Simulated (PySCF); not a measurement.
**Po²⁺ (polonium, charge +2) across methods**

[Xe] 4f14 5d10 6s2 6p2, high-spin 3P determinant. All numbers are calculated (PySCF 2.14, a scalar-relativistic core potential, in def2-QZVPPD with the def2 core potential (60 electrons) (8s7p5d4f1g, 91 functions)).

```
 method  E (hartree)  mean ε 6s α (eV)  mean ε 6s β (eV)  mean ε 6p α (eV)  Σ⟨r²⟩ (bohr²)   ⟨S²⟩
wB97X-V    -236.8047           -38.844           -36.659           -25.205          45.59  2.002
    UHF   -235.81811           -40.486           -35.898           -25.960          45.99  2.007
    PBE    -236.8520           -34.445           -33.060           -21.822          45.62  2.001
 PBEsol    -236.6181           -34.547           -33.145           -21.856          45.57  2.001
    LDA    -236.5085           -34.749           -33.579           -21.941          45.65  2.001
r2SCAN0    -236.8813           -36.687           -34.183           -23.349          45.51  2.004
   PBE0    -236.8338           -36.231           -34.100           -23.047          45.58  2.002
 M06-2X    -236.7209           -38.503           -34.907           -24.405          45.38  2.005
 r2SCAN    -236.9353           -35.048           -33.103           -22.235          45.50  2.003
```

Energies and moments cover only the electrons outside the core potential. Spin-orbit coupling is strong in this species (close to jj coupling), so the high-spin LS determinant is a model state, not a physical level.
